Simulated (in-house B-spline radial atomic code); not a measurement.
Orbital energies and mean radii along the 73-electron series, configuration [Xe] 4f14 5d5. The effective charge is n√(-2ε), a non-relativistic measure. Computed with an all-electron radial atomic-structure program (B-spline basis): Dirac-Hartree-Fock, average of the configuration, finite nuclei.

```tsv
ion	Z	energy of 5p1/2 (Eh)	mean radius of 5p1/2 (bohr)	energy of 4d5/2 (Eh)	mean radius of 4d5/2 (bohr)	energy of 4f5/2 (Eh)	mean radius of 4f5/2 (bohr)	energy of 4f7/2 (Eh)	mean radius of 4f7/2 (bohr)	effective charge of 5p1/2
Re2+	75	-3.0291	1.15	-11.094	0.5047	-2.8814	0.56887	-2.7824	0.57716	12.307
Os3+	76	-3.7457	1.1047	-12.299	0.49348	-3.8146	0.54607	-3.705	0.55376	13.685
Ir4+	77	-4.5362	1.0623	-13.603	0.48265	-4.8455	0.52548	-4.7244	0.53272	15.06
Pt5+	78	-5.3927	1.0227	-14.996	0.47222	-5.9648	0.50676	-5.8314	0.51363	16.421
Au6+	79	?	?	?	?	?	?	?	?	?
Hg7+	80	-7.2881	0.95174	-18.029	0.45245	-8.4483	0.47384	-8.2875	0.48016	19.089
Tl8+	81	-8.3227	0.91986	-19.662	0.4431	-9.8059	0.45924	-9.63	0.46535	20.399
Pb9+	82	-9.4134	0.89009	-21.369	0.43409	-11.238	0.44567	-11.046	0.45161	21.695
Bi10+	83	-10.56	0.86222	-23.15	0.4254	-12.743	0.43301	-12.533	0.4388	22.978
Po11+	84	-11.761	0.83605	-25.002	0.41703	-14.319	0.42116	-14.091	0.42682	24.249
At12+	85	-13.016	0.81144	-26.925	0.40895	-15.965	0.41004	-15.718	0.41558	25.511
Rn13+	86	?	?	?	?	?	?	?	?	?
Fr14+	87	?	?	?	?	?	?	?	?	?
Ra15+	88	-17.111	0.74551	-33.107	0.38637	-21.319	0.38031	-21.006	0.38562	29.25
Ac16+	89	-18.586	0.72579	-35.304	0.37936	-23.239	0.37144	-22.902	0.37669	30.484
Th17+	90	-20.115	0.70705	-37.567	0.37259	-25.226	0.36302	-24.864	0.36821	31.714
Pa18+	91	-21.7	0.68921	-39.898	0.36604	-27.28	0.35501	-26.89	0.36015	32.939
U19+	92	-23.341	0.67219	-42.295	0.35971	-29.4	0.34737	-28.982	0.35248	34.162
Np20+	93	-25.038	0.65593	-44.757	0.35358	-31.586	0.34008	-31.138	0.34516	35.382
```

(1) Fill in the row of Au6+.

(2) Fill in the row of Rn13+.

(3) Fill in the row of Fr14+.

(4) How does the screening of 5p1/2 change?

## Answers

(1) energy of 5p1/2 (Eh): -6.3109; mean radius of 5p1/2 (bohr): 0.98594; energy of 4d5/2 (Eh): -16.472; mean radius of 4d5/2 (bohr): 0.46215; energy of 4f5/2 (Eh): -7.167; mean radius of 4f5/2 (bohr): 0.48962; energy of 4f7/2 (Eh): -7.0204; mean radius of 4f7/2 (bohr): 0.49619; effective charge of 5p1/2: 17.764.

(2) energy of 5p1/2 (Eh): -14.327; mean radius of 5p1/2 (bohr): 0.78822; energy of 4d5/2 (Eh): -28.917; mean radius of 4d5/2 (bohr): 0.40115; energy of 4f5/2 (Eh): -17.681; mean radius of 4f5/2 (bohr): 0.39956; energy of 4f7/2 (Eh): -17.414; mean radius of 4f7/2 (bohr): 0.40501; effective charge of 5p1/2: 26.765.

(3) energy of 5p1/2 (Eh): -15.692; mean radius of 5p1/2 (bohr): 0.76628; energy of 4d5/2 (Eh): -30.978; mean radius of 4d5/2 (bohr): 0.39363; energy of 4f5/2 (Eh): -19.466; mean radius of 4f5/2 (bohr): 0.38967; energy of 4f7/2 (Eh): -19.176; mean radius of 4f7/2 (bohr): 0.39504; effective charge of 5p1/2: 28.01.

(4) Z less the effective charge goes from 62.69 at Z = 75 to 57.62 at Z = 93; as the effective charge is taken from the energy by the non-relativistic formula, relativistic binding enters this too.

Time and hardware: 19 timed runs behind this took 0.9 to 1.9 s of wall time each (median 1.4 s), on one thread (processor not recorded).
